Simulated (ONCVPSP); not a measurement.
## Pseudopotential generation for Ac (Z = 89): ONCV, LDA (Perdew-Zunger), fully relativistic.

```
Element                 : actinium
Generator               : ONCVPSP 4.0.1
Type                    : optimised norm-conserving Vanderbilt (ONCV)
Functional              : LDA (Perdew-Zunger)
Relativity              : fully relativistic
Frozen core             : [Xe] 4f14 5d10
Valence charge          : 11
Reference configuration : 6s2 6p6 6d1 7s1.5 7p0.5
Partial waves           : 6s+7s: rc 2.35 bohr, ncon 3, nbas 7, qcut 4.3 1/bohr, 2 projectors; 6p+7p: rc 2.70 bohr, ncon 4, nbas 7, qcut 4.6 1/bohr, 2 projectors; 6d: rc 2.85 bohr, ncon 5, nbas 9, qcut 3.1 1/bohr, 2 projectors, debl 1.8 Ha; f scattering state at 0.04 Ha: rc 2.85 bohr, ncon 3, nbas 8, qcut 6.3 1/bohr, 2 projectors, debl 1.9 Ha
Local potential         : polynomial inside 2.10 bohr (lpopt 5, dvloc0 0 Ha)
Core correction         : Teter function, fcfact 3, rcfact 1.3
```

Open shells are filled in proportion to 2j + 1.

In the f channel the program set the typed energies aside and used -0.016, 1.884 Ha (j = l + 1/2; the other j can differ).

Poles of the logarithmic derivatives, all-electron (AE) and pseudo (PS). s: poles at -1.2, 3.9 (AE) and -1.2, 2.4, 4.3 (PS) Ha. p3/2: poles at -0.3, 3.5 (AE) and -0.3, 3.1, 4.9 (PS) Ha. p1/2: poles at -0.7, 2.9 (AE) and -0.7, 2.8 (PS) Ha. d5/2: poles at 0.7, 4.2 (AE) and 0.7, 3.8 (PS) Ha. d3/2: poles at 0.6, 4.1 (AE) and 0.6, 3.8 (PS) Ha. f7/2: poles at 0.1, 2.4 (AE) and 0.1, 2.4 (PS) Ha. f5/2: poles at 0.1, 2.3 (AE) and 0.1, 2.3 (PS) Ha. Test radii: s 2.38, p3/2 2.73, p1/2 2.73, d5/2 2.90, d3/2 2.90, f7/2 2.90, f5/2 2.90 bohr.

- Cutoffs needed: 7.2 Ha and 9.1 Ha (the cutoffs (Ha) at which the residual kinetic energy of the hardest occupied pseudo-wave falls to 1 and 0.1 mHa per electron)
- Ghost test: no bound ghost flagged; GHOST(+) flagged for s at 70.7 eV
- Largest excitation error: -130 meV (all-electron minus pseudo) for 6s1 6p6 6d1 7s2 7p0, out of 4 test configurations
- rms error of d²Exc/dni dnj: 5.54 mHa without and 3.32 mHa with the model core

Run time: the ONCVPSP run behind this took 9.8 s of wall time on one thread (processor not recorded).
